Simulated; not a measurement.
Results of a calculation; reference values are marked as such.
Correlation energies from several functionals, in hartree. Species: Ca [Ar] 4s2; He [He]; Fr+ [Rn]; Li [He] 2s1; Be2+ [He]. Level of theory: non-relativistic Kohn-Sham, PBE, spin-polarised, spherical densities, point nucleus (a radial shooting solver on a logarithmic mesh with Libxc functionals). Every spin shell is full or empty, so the densities are truly spherical. Functionals are evaluated on that one density, not self-consistently.

functional        Ca         He      Fr+         Li       Be2+
PW92         -1.5764   -0.11173  -9.0607   -0.15072   -0.15007
PZ           -1.5739   -0.11155  -9.0714   -0.15009   -0.14934
Wigner       -1.0191  -0.095548  -4.6569   -0.10418   -0.10421
Chachiyo     -1.5489   -0.10869  -8.9643   -0.14757   -0.14683
PBE         -0.77391  -0.041064  -5.3616  -0.051003  -0.045569
PBEsol      -0.90015  -0.051601  -5.9942  -0.064390  -0.058148
PW91        -0.84681  -0.044958  -5.7486  -0.057132  -0.053036
AM05         -1.4325  -0.097180  -8.5491   -0.13163   -0.13076
OP (B88)    -0.79641  -0.051122  -4.6090  -0.061891  -0.065754
revTPSS     -0.79925  -0.045420  -5.4037  -0.052254  -0.049116
r2SCAN      -0.78040  -0.037704  -5.4028  -0.046039  -0.041501

Cost: 5 timed runs behind this needed 0.12 to 0.45 s of wall time each (median 0.15 s), on one thread (processor not recorded).
